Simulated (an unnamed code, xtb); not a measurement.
One start relaxed at several levels (xtb for GFN2-xTB, else the unnamed code in def2-TZVP with def2 ECPs; the unnamed code runs restricted): In(Me)3 (intended: SMILES [CH3][In]([CH3])[CH3]), torsions set: C2-In1-C6-H7 = -60 deg, C2-In1-C10-H11 = 0 deg.

```xyz
13

In    -0.0007    -0.0006     0.0135
C      1.5433    -1.5706     0.4557
H      1.9572    -1.9688    -0.4704
H      1.0880    -2.3892     1.0124
H      2.3555    -1.1474     1.0454
C     -2.1548    -0.5772    -0.2328
H     -2.2705    -1.2801    -1.0576
H     -2.7485     0.3105    -0.4478
H     -2.5255    -1.0416     0.6805
C      0.6122     2.1458    -0.2202
H      1.6889     2.2428    -0.0879
H      0.1133     2.7689     0.5218
H      0.3417     2.5077    -1.2124
```
Charge 0, spin multiplicity 1.

Bonds are judged by distance (1.2 times the sum of covalent radii, 1.32 for bridging hydrogen, 1.5 where pieces are held stiffly; atoms across a flat four-ring of two O, N, S or halogen bridges, and doubly bridged s-block atoms, are not joined).

```csv
level,first stationary point,lowering from it (kcal/mol),final structure,point group,C–In bonds (Å),C–H bonds (Å),lowest mode (cm⁻¹),"rough cost (core-s, shared machine)"
GFN2-xTB,very flat minimum (lowest mode 19 cm⁻¹; its symmetry is not resolved),0.0,same bonds,C3h,2.243,1.089 to 1.090,19,-
PBE,very flat minimum (lowest mode 10i cm⁻¹; its symmetry is not resolved),0.0,same bonds,C1,2.186,1.097 to 1.100,10i,300
PBE0,very flat minimum (lowest mode 13 cm⁻¹; its symmetry is not resolved),0.0,same bonds,C1,2.165 to 2.166,1.090 to 1.094,13,400
```
